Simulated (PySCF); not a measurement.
Work out the structure from these simulated measurements.

Elements present: C, F and H. Monoisotopic mass: 140.1001 u.

| Property | Result |
| --- | --- |
| Dipole | 1.00 D [PBE0/pcSseg-1] |
| 13C NMR | chemical shifts (computed TMS as zero) by class: 125.2 (1 C), 112.6 (1 C), 86.0 (1 C), 42.2 (1 C), 36.0 (2 C), 26.3 (2 C), 12.7 (1 C) ppm [GIAO PBE0/pcSseg-1] |
| Rotational structure | rotational constants A, B, C: 2.283, 0.780, 0.624 GHz [GFN2-xTB] |
| 1H NMR | chemical shifts (computed TMS as zero) by class: 5.87 (2 H), 2.67 (1 H), 2.18 (2 H), 1.89 (2 H), 1.80 (2 H), 1.46 (2 H), 1.04 (2 H) ppm [GIAO PBE0/pcSseg-1] |
| NMR, other nuclei | isotropic shieldings of nuclei other than C and H, by class: 422 (1 F) ppm [GIAO PBE0/pcSseg-1] |

Electronic properties: PySCF, gas phase, density fitting. Levels stand in brackets. Isolated species at its GFN2-xTB geometry (one conformer only). GFN2-xTB frequencies show an imaginary mode (44i cm⁻¹), so this geometry is no minimum at that level. Each NMR value is the plain mean over a class of atoms that symmetry, rotation or inversion makes alike.

**Question.** Which formula fits the mass and the elements?

**Answer.** C9H13F (calculated 140.1001). No other formula that holds each of these elements comes within 0.0003 u with a fitting electron parity and a possible valence count.

**Question.** What is the compound? Reason from the data.

**Answer.** Numbering: `[F:1][CH2:2][C:3]1=[C:4]([CH:5]2[CH2:6][CH2:7][CH2:8][CH2:9]2)[CH2:10]1`. Its formula, C9H13F, gives 3 degrees of unsaturation: 2 rings and 1 π bond in the structure found. 9 carbons fall into 7 classes; from least to most shielded: fully substituted alkene carbon [C4] (125.2 ppm), fully substituted alkene carbon [C3] (112.6 ppm), sp3 C–F carbon [C2] (86.0 ppm), allylic carbon [C5] (42.2 ppm), ring CH2 carbon [C6/C9] (36.0 ppm, 2 C), ring CH2 carbon [C7/C8] (26.3 ppm, 2 C), allylic carbon [C10] (12.7 ppm). Hydrogen classes from least to most shielded: 2 H on an sp3 C–F carbon, C2 (5.87 ppm), 1 H on an allylic carbon, C5 (2.67 ppm), 2 H on 2 ring CH2 carbons, C6/C9 (2.18 ppm), 2 H on 2 ring CH2 carbons, C7/C8 (1.89 ppm), 2 H on 2 ring CH2 carbons, C7/C8 (1.80 ppm), 2 H on 2 ring CH2 carbons, C6/C9 (1.46 ppm, a mean of values up to 0.6 ppm apart in this geometry), 2 H on an allylic carbon, C10 (1.04 ppm). The other shieldings belong to: 422 ppm, alkyl fluorine [F1]. The optimised geometry has point group C1 and is an asymmetric top. Structure: `FCC1=C(C2CCCC2)C1`. Computed isomers that give other values at the same levels: `CC[C@@H]1C[C@@H]2C=C[C@@]1(F)C2` (13C chemical shifts (computed TMS as zero) by class: 144.5 (1 C), 144.3 (1 C), 111.8 (1 C), 58.6 (1 C), 46.7 (1 C), 41.2 (1 C), 36.1 (1 C), 29.5 (1 C), 14.7 (1 C) ppm); `C=CCC1=C(F)[C@@H]1CCC` (13C chemical shifts (computed TMS as zero) by class: 158.5 (1 C), 144.2 (1 C), 121.4 (1 C), 93.4 (1 C), 44.8 (1 C), 40.4 (1 C), 33.7 (1 C), 27.6 (1 C), 17.0 (1 C) ppm); `C=C(C)C(=C)C(=C)CCF` (13C chemical shifts (computed TMS as zero) by class: 159.3 (1 C), 155.4 (1 C), 154.3 (1 C), 127.3 (1 C), 126.1 (1 C), 114.1 (1 C), 86.1 (1 C), 44.8 (1 C), 25.2 (1 C) ppm). The assignments are read from this structure; whether some other isomer fits the data as well wasn't checked.

Run times: 4 timed runs behind this (PBE0/pcSseg-1 NMR shielding; inputs of 23 atoms) took 56 s to 2.4 min of wall time each, on one thread of various Arm Neoverse and Intel Xeon processors. The hosts were shared with other jobs, which can slow a run.
